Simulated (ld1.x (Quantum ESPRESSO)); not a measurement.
**astatine: PAW pseudisation with LDA (PZ), scalar-relativistic reference atom.**

ld1.x (Quantum ESPRESSO) 7.5 was run on this input:

```
&input
   title='At', zed=85., rel=1, dft='PZ', iswitch=3,
   config='[Xe] 4f14 5d10 6s2 6p5',
   nld=3, rlderiv=2.50, eminld=-5.0, emaxld=5.0, deld=0.02
 /
 &inputp
   pseudotype=3, lpaw=.true., tm=.true., lloc=-1, rcloc=1.75,
   nlcc=.true., new_core_ps=.true.,
   which_augfun='PSQ', rmatch_augfun_nc=.true.,
   file_pseudopw='At.UPF', file_wfcaegen='ae.wfc', file_wfcncgen='nc.wfc', file_beta='beta', file_chi='chi', file_wfcusgen='us.wfc'
 /
6
6S  1  0   2.00   0.00  1.40  1.90  0.0
6S  1  0   0.00   1.35  1.40  1.90  0.0
6P  2  1   5.00   0.00  1.95  2.30  0.0
6P  2  1   0.00   4.80  1.95  2.30  0.0
5D  3  2  10.00   0.00  1.75  1.85  0.0
5D  3  2   0.00  -1.95  1.75  1.85  0.0
 &test
   configts(1)='5d10 6s2 6p5'
 /
```

Command:

```bash
ld1.x < At.in > At.out
```

Output (shortened: banner, matrices, multipoles, cross overlaps and the repeated all-electron block are left out):

```
Program LD1 v.7.5
     --------------------------- All-electron run ----------------------------

     At
     scalar relativistic calculation

     atomic number is 85.00
     dft =PZ   lsd =0 sic =0 latt =0  beta=0.20 tr2=1.0E-14
     Exchange-correlation= PZ
                           (   1   1   0   0   0   0   0)
     mesh =1285 r(mesh) = 100.21809 a.u. xmin = -7.00 dx = 0.01250
     1 Ry =  13.60569312 eV, c = 137.03599908

     n l     nl                  e(Ry)          e(Ha)          e(eV)
     1 0     1S 1( 2.00)     -7046.3846     -3523.1923    -95870.9470
     2 0     2S 1( 2.00)     -1277.5264      -638.7632    -17381.6319
     2 1     2P 1( 6.00)     -1086.5994      -543.2997    -14783.9384
     3 0     3S 1( 2.00)      -311.6756      -155.8378     -4240.5624
     3 1     3P 1( 6.00)      -257.5354      -128.7677     -3503.9471
     4 0     4S 1( 2.00)       -73.3487       -36.6743      -997.9593
     4 1     4P 1( 6.00)       -55.6203       -27.8102      -756.7533
     3 2     3D 1(10.00)      -204.8528      -102.4264     -2787.1641
     5 0     5S 1( 2.00)       -13.7244        -6.8622      -186.7305
     5 1     5P 1( 6.00)        -8.5923        -4.2962      -116.9044
     4 2     4D 1(10.00)       -35.9057       -17.9528      -488.5219
     4 3     4F 1(14.00)       -14.3215        -7.1608      -194.8542
     5 2     5D 1(10.00)        -2.9204        -1.4602       -39.7343
     6 0     6S 1( 2.00)        -1.4452        -0.7226       -19.6632
     6 1     6P 1( 5.00)        -0.5038        -0.2519        -6.8543

     final scf error:  4.1E-15 reached in  28 iterations

     Etot =  -45711.929594 Ry,  -22855.964797 Ha, -621942.486112 eV

     Ekin =   52245.884097 Ry,   26122.942049 Ha,  710841.465964 eV
     Encl = -114594.920005 Ry,  -57297.460002 Ha,-1559143.315041 eV
     Eh   =   17435.586955 Ry,    8717.793477 Ha,  237223.245526 eV
     Exc  =    -798.480641 Ry,    -399.240320 Ha,  -10863.882561 eV

     normalization and overlap integrals

     s(1S/1S) =  1.000000  <r> =   0.0153  <r2> =    0.0003  r(max) =   0.0093
     s(2S/2S) =  1.000000  <r> =   0.0643  <r2> =    0.0049  r(max) =   0.0541
     s(2P/2P) =  1.000000  <r> =   0.0588  <r2> =    0.0042  r(max) =   0.0454
     s(3S/3S) =  1.000000  <r> =   0.1660  <r2> =    0.0315  r(max) =   0.1526
     s(3P/3P) =  1.000000  <r> =   0.1686  <r2> =    0.0330  r(max) =   0.1545
     s(4S/4S) =  1.000000  <r> =   0.3634  <r2> =    0.1490  r(max) =   0.3438
     s(4P/4P) =  1.000000  <r> =   0.3887  <r2> =    0.1716  r(max) =   0.3660
     s(3D/3D) =  1.000000  <r> =   0.1529  <r2> =    0.0273  r(max) =   0.1249
     s(5S/5S) =  1.000000  <r> =   0.7878  <r2> =    0.6946  r(max) =   0.7370
     s(5P/5P) =  1.000000  <r> =   0.8947  <r2> =    0.9009  r(max) =   0.8145
     s(4D/4D) =  1.000000  <r> =   0.4066  <r2> =    0.1906  r(max) =   0.3706
     s(4F/4F) =  1.000000  <r> =   0.4178  <r2> =    0.2072  r(max) =   0.3270
     s(5D/5D) =  1.000000  <r> =   1.1235  <r2> =    1.4504  r(max) =   0.9703
     s(6S/6S) =  1.000000  <r> =   1.9474  <r2> =    4.2769  r(max) =   1.7029
     s(6P/6P) =  1.000000  <r> =   2.6292  <r2> =    7.9520  r(max) =   2.1594

     ------------------------ End of All-electron run ------------------------

     --------------------- Generating PAW atomic setup --------------------

      Generating local potential from pseudized AE potential:
      Matching radius rcloc =   1.7500

      Local pseudo, rcloc= 1.746 Estimated cut-off energy=     8.28 Ry

      Computing core charge for nlcc:

       r > 0.78 : true rho core
      Core charge pseudized with two Bessel functions
      Integrated core pseudo-charge :  22.73
      Wfc-us  6S rcutus= 1.882  Estimated cut-off energy=    13.14 Ry
      Wfc-us  6S rcutus= 1.882  Estimated cut-off energy=    18.58 Ry
      Wfc-us  6P rcutus= 2.299  Estimated cut-off energy=    14.36 Ry
      Wfc-us  6P rcutus= 2.299  Estimated cut-off energy=    28.46 Ry
      Wfc-us  5D rcutus= 1.836  Estimated cut-off energy=    36.28 Ry
      Wfc-us  5D rcutus= 1.836  Estimated cut-off energy=    53.88 Ry

     Required augmentation: PSQ   radius:    2.300000

     Q pseudized with Bessel functions
     Expected ecutrho=     144.0490 due to l1=  2   l2=  2

     Estimated PAW energy = -960.590081 Ryd

     ------------------- End of pseudopotential generation -------------------

     Computing logarithmic derivative in   2.49333
     Computing logarithmic derivative in   2.49333
     Computing the partial wave expansion
     R is outside the sphere for l=    0 j= 0.00
     R is outside the sphere for l=    0 j= 0.00
     R is outside the sphere for l=    1 j= 0.00
     R is outside the sphere for l=    1 j= 0.00
     R is outside the sphere for l=    2 j= 0.00
     R is outside the sphere for l=    2 j= 0.00

     ---------------------- Testing the pseudopotential ----------------------

     At
     scalar relativistic calculation

     atomic number is 85.00   valence charge is 17.00
     dft = SLA  PZ   NOGX NOGC   lsd =0 sic =0 latt =0  beta=0.20 tr2=1.0E-14
     mesh =1285 r(mesh) = 100.21809 xmin = -7.00 dx = 0.01250

     n l     nl             e AE (Ry)        e PS (Ry)    De AE-PS (Ry)
     3 2     5D   1(10.00)       -2.92042       -2.92042        0.00000
     1 0     6S   1( 2.00)       -1.44522       -1.44522        0.00001
     2 1     6P   1( 5.00)       -0.50378       -0.50378        0.00000

     eps = 1.2E-15  iter =  4

     Etot =  -45711.929594 Ry,  -22855.964797 Ha, -621942.486112 eV
     Etotps =  -960.590107 Ry,    -480.295054 Ha,  -13069.494217 eV

     Ekin =     381.021847 Ry,     190.510923 Ha,    5184.066319 eV
     Encl =    -706.696338 Ry,    -353.348169 Ha,   -9615.093511 eV
     Ehrt =     163.565021 Ry,      81.782511 Ha,    2225.415486 eV
     Ecxc =    -798.480637 Ry,    -399.240318 Ha,  -10863.882511 eV
     (Ecc =     -68.799646 Ry,     -34.399823 Ha,    -936.066867 eV)

     ---------------------- End of pseudopotential test ----------------------
```

Generation and configuration tests took about 7.3 s on one core of a shared server CPU.

Transferability test of the new file with ld1.x, input:

```
&input
   title='At', zed=85., rel=1, dft='PZ', iswitch=2,
   config='[Xe] 4f14 5d10 6s2 6p5'
 /
 &test
   file_pseudo='At.UPF', nconf=10,
   configts(1)='5d10 6s2 6p5',
   configts(2)='5d10 6s2 6p4',
   configts(3)='5d10 6s2 6p3',
   configts(4)='5d10 6s2 6p2',
   configts(5)='5d10 6s2 6p1',
   configts(6)='5d10 6s1 6p5',
   configts(7)='5d10 6s2 6p4.5',
   configts(8)='5d10 6s2 6p5.3',
   configts(9)='5d10 6s2 6p5', lsdts(9)=1,
   configts(10)='5d10 6s2 6p4', lsdts(10)=1
 /
```

```bash
ld1.x < At.test.in > At.test.out
```

Pseudopotential blocks of its output, shortened (energy terms left out):

```
     ---------------------- Testing the pseudopotential ----------------------

     n l     nl             e AE (Ry)        e PS (Ry)    De AE-PS (Ry)
     3 2     5D   1(10.00)       -2.92042       -2.92042        0.00000
     1 0     6S   1( 2.00)       -1.44522       -1.44522        0.00001
     2 1     6P   1( 5.00)       -0.50378       -0.50378        0.00000

     eps = 1.2E-15  iter =  4

     Etot =  -45711.929594 Ry,  -22855.964797 Ha, -621942.486113 eV
     Etotps =  -960.590107 Ry,    -480.295054 Ha,  -13069.494217 eV

     ---------------------- End of pseudopotential test ----------------------

          ---------------------- Testing the pseudopotential ----------------------

     n l     nl             e AE (Ry)        e PS (Ry)    De AE-PS (Ry)
     3 2     5D   1(10.00)       -3.58026       -3.58012       -0.00014
     1 0     6S   1( 2.00)       -2.07150       -2.07135       -0.00015
     2 1     6P   1( 4.00)       -1.08031       -1.08024       -0.00008

     eps = 3.6E-15  iter = 15

     Etot =  -45711.143738 Ry,  -22855.571869 Ha, -621931.793996 eV
     Etotps =  -959.803897 Ry,    -479.901949 Ha,  -13058.797284 eV
     dEtot_ae =       0.785856 Ry
     dEtot_ps =       0.786210 Ry,   Delta E=      -0.000354 Ry

     ---------------------- End of pseudopotential test ----------------------

          ---------------------- Testing the pseudopotential ----------------------

     n l     nl             e AE (Ry)        e PS (Ry)    De AE-PS (Ry)
     3 2     5D   1(10.00)       -4.32144       -4.32126       -0.00017
     1 0     6S   1( 2.00)       -2.76349       -2.76317       -0.00032
     2 1     6P   1( 3.00)       -1.71722       -1.71712       -0.00010

     eps = 7.1E-15  iter = 13

     Etot =  -45709.750058 Ry,  -22854.875029 Ha, -621912.832014 eV
     Etotps =  -958.409609 Ry,    -479.204804 Ha,  -13039.827022 eV
     dEtot_ae =       2.179536 Ry
     dEtot_ps =       2.180499 Ry,   Delta E=      -0.000963 Ry

     ---------------------- End of pseudopotential test ----------------------

          ---------------------- Testing the pseudopotential ----------------------

     n l     nl             e AE (Ry)        e PS (Ry)    De AE-PS (Ry)
     3 2     5D   1(10.00)       -5.12820       -5.12828        0.00008
     1 0     6S   1( 2.00)       -3.50630       -3.50588       -0.00042
     2 1     6P   1( 2.00)       -2.40121       -2.40129        0.00008

     eps = 3.5E-16  iter = 16

     Etot =  -45707.695408 Ry,  -22853.847704 Ha, -621884.877079 eV
     Etotps =  -956.353942 Ry,    -478.176971 Ha,  -13011.858248 eV
     dEtot_ae =       4.234186 Ry
     dEtot_ps =       4.236166 Ry,   Delta E=      -0.001980 Ry

     ---------------------- End of pseudopotential test ----------------------

          ---------------------- Testing the pseudopotential ----------------------

     n l     nl             e AE (Ry)        e PS (Ry)    De AE-PS (Ry)
     3 2     5D   1(10.00)       -5.99076       -5.99161        0.00085
     1 0     6S   1( 2.00)       -4.29023       -4.28992       -0.00031
     2 1     6P   1( 1.00)       -3.12280       -3.12350        0.00070

     eps = 3.1E-16  iter = 18

     Etot =  -45704.937588 Ry,  -22852.468794 Ha, -621847.355034 eV
     Etotps =  -953.594356 Ry,    -476.797178 Ha,  -12974.312172 eV
     dEtot_ae =       6.992005 Ry
     dEtot_ps =       6.995751 Ry,   Delta E=      -0.003746 Ry

     ---------------------- End of pseudopotential test ----------------------

          ---------------------- Testing the pseudopotential ----------------------

     n l     nl             e AE (Ry)        e PS (Ry)    De AE-PS (Ry)
     3 2     5D   1(10.00)       -3.69730       -3.69330       -0.00401
     1 0     6S   1( 1.00)       -2.14586       -2.14469       -0.00117
     2 1     6P   1( 5.00)       -1.13178       -1.13148       -0.00030

     eps = 4.5E-15  iter = 17

     Etot =  -45710.141165 Ry,  -22855.070582 Ha, -621918.153299 eV
     Etotps =  -958.801680 Ry,    -479.400840 Ha,  -13045.161424 eV
     dEtot_ae =       1.788429 Ry
     dEtot_ps =       1.788427 Ry,   Delta E=       0.000002 Ry

     ---------------------- End of pseudopotential test ----------------------

          ---------------------- Testing the pseudopotential ----------------------

     n l     nl             e AE (Ry)        e PS (Ry)    De AE-PS (Ry)
     3 2     5D   1(10.00)       -3.23879       -3.23872       -0.00007
     1 0     6S   1( 2.00)       -1.74884       -1.74878       -0.00007
     2 1     6P   1( 4.50)       -0.78337       -0.78333       -0.00004

     eps = 9.3E-15  iter = 14

     Etot =  -45711.608748 Ry,  -22855.804374 Ha, -621938.120780 eV
     Etotps =  -960.269110 Ry,    -480.134555 Ha,  -13065.126820 eV
     dEtot_ae =       0.320846 Ry
     dEtot_ps =       0.320998 Ry,   Delta E=      -0.000152 Ry

     ---------------------- End of pseudopotential test ----------------------

          ---------------------- Testing the pseudopotential ----------------------

     n l     nl             e AE (Ry)        e PS (Ry)    De AE-PS (Ry)
     3 2     5D   1(10.00)       -2.74222       -2.74226        0.00005
     1 0     6S   1( 2.00)       -1.27385       -1.27389        0.00004
     2 1     6P   1( 5.30)       -0.34578       -0.34580        0.00002

     eps = 4.1E-15  iter = 14

     Etot =  -45712.056765 Ry,  -22856.028382 Ha, -621944.216362 eV
     Etotps =  -960.717341 Ry,    -480.358670 Ha,  -13071.225316 eV
     dEtot_ae =      -0.127171 Ry
     dEtot_ps =      -0.127233 Ry,   Delta E=       0.000062 Ry

     ---------------------- End of pseudopotential test ----------------------

          ---------------------- Testing the pseudopotential ----------------------

     n l     nl             e AE (Ry)        e PS (Ry)    De AE-PS (Ry)
     3 2     5D   1( 5.00)       -2.92360       -2.92364        0.00004
     1 0     6S   1( 1.00)       -1.45939       -1.45940        0.00001
     2 1     6P   1( 3.00)       -0.51883       -0.51883       -0.00000
     3 2     5D   2( 5.00)       -2.91509       -2.91512        0.00004
     1 0     6S   2( 1.00)       -1.42856       -1.42859        0.00002
     2 1     6P   2( 2.00)       -0.48638       -0.48639        0.00001

     eps = 3.3E-15  iter = 13

     Etot =  -45711.937689 Ry,  -22855.968844 Ha, -621942.596253 eV
     Etotps =  -960.598202 Ry,    -480.299101 Ha,  -13069.604353 eV
     dEtot_ae =      -0.008095 Ry
     dEtot_ps =      -0.008095 Ry,   Delta E=      -0.000000 Ry

     ---------------------- End of pseudopotential test ----------------------

          ---------------------- Testing the pseudopotential ----------------------

     n l     nl             e AE (Ry)        e PS (Ry)    De AE-PS (Ry)
     3 2     5D   1( 5.00)       -3.58589       -3.58595        0.00005
     1 0     6S   1( 1.00)       -2.10127       -2.10115       -0.00012
     2 1     6P   1( 3.00)       -1.11289       -1.11281       -0.00008
     3 2     5D   2( 5.00)       -3.56658       -3.56661        0.00004
     1 0     6S   2( 1.00)       -2.03140       -2.03132       -0.00007
     2 1     6P   2( 1.00)       -1.03695       -1.03692       -0.00003

     eps = 5.2E-15  iter = 14

     Etot =  -45711.181323 Ry,  -22855.590662 Ha, -621932.305376 eV
     Etotps =  -959.841477 Ry,    -479.920738 Ha,  -13059.308581 eV
     dEtot_ae =       0.748270 Ry
     dEtot_ps =       0.748630 Ry,   Delta E=      -0.000360 Ry

     ---------------------- End of pseudopotential test ----------------------
```
